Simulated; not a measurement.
Initial-state core-level shifts of neutral bohrium when its valence configuration changes from [Rn] 5f14 6d5 7s2. Calculated with a radial shooting solver on a logarithmic mesh with Libxc functionals: scalar-relativistic Kohn-Sham, r2SCAN, spin-polarised, spherical densities, finite nucleus; open shells are filled with parallel spins first (spin-orbit coupling, left out, can overturn this in heavy ions); meta-GGA in the generalised Kohn-Sham scheme; Fermi nuclear charge, rms radius 5.97 fm (estimated from 0.836 A^(1/3) + 0.57 fm). Shifts are changes of the shell-averaged eigenvalues in eV (positive: less bound); the change of the density at the nucleus, which sets a Mossbauer isomer shift, is in e/bohr^3, on a base of 2.566e+07.

| valence | 1s | 2p | 3d | 6p | density at nucleus |
|---|---|---|---|---|---|
| 5f13 6d6 7s2 | -7.448 | -7.849 | -8.433 | -2.905 | +572 |
| 5f14 6d5 7p2 | -3.793 | -3.737 | -3.744 | -3.760 | -1631 |
| 5f14 6d6 7p1 | -0.906 | -0.795 | -0.808 | -0.994 | -1648 |
| 5f13 6d5 7p3 | -14.491 | -14.901 | -15.485 | -9.677 | -1167 |
| 5f14 6d7 | +1.900 | +2.047 | +2.035 | +1.751 | -1658 |
| 5f14 6d4 7s2 7p1 | -3.794 | -3.853 | -3.841 | -3.618 | +237 |
| 5f14 6d4 7p3 | -7.269 | -7.277 | -7.271 | -7.015 | -1601 |
| 5f14 6d3 7s1 7p3 | -8.976 | -9.091 | -9.065 | -8.518 | -477 |
| 5f11 6d5 7p5 | -38.221 | -39.670 | -41.519 | -22.628 | -125 |

Run times: 10 timed runs behind this needed 0.33 to 0.37 s of wall time each (median 0.34 s), on one thread (processor not recorded).
